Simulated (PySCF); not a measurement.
## Polarisability and C₆ of Rn (radon, neutral)

[Rn], closed-shell 1S. Computed with PySCF 2.14 in aug-cc-pVQZ-DK3 (10s9p7d4f2g, 118 functions), with scalar relativity by spin-free X2C-1e. Coupled (time-dependent) response in atomic units; α is the mean over directions.

| method | mean α (bohr³) | C₆ (like pair) | S(−4) |
| --- | --- | --- | --- |
| PBE | 35.65 | 438.7 | 227.5 |

S(−4) is the Cauchy moment in α(ω) = α(0) + S(−4) ω² + …

Reference α: 35 ± 2 bohr³ (recommended; Schwerdtfeger and Nagle, table of static dipole polarizabilities (2023 update)). Published C₆: 408.0 (Gould and Bucko (2016)).

α(iu) at PBE:

| u (hartree) | α(iu) (bohr³) |
| --- | --- |
| 0 | 35.65 |
| 0.0500 | 35.09 |
| 0.100 | 33.56 |
| 0.200 | 28.87 |
| 0.300 | 23.84 |
| 0.500 | 16.06 |
| 0.750 | 10.40 |
| 1.00 | 7.274 |
| 1.50 | 4.226 |
| 2.00 | 2.834 |
| 3.00 | 1.581 |
| 5.00 | 0.7121 |

A single London oscillator, α(iu) = α/(1 + u²/ω²), gives C₆ = (3/4) ω α². Matching the computed C₆ needs ω = 4 × 438.7 / (3 × 35.65²) = 0.460 hartree.

Spin-orbit coupling, which splits the p, d and f shells strongly at this Z, is absent.
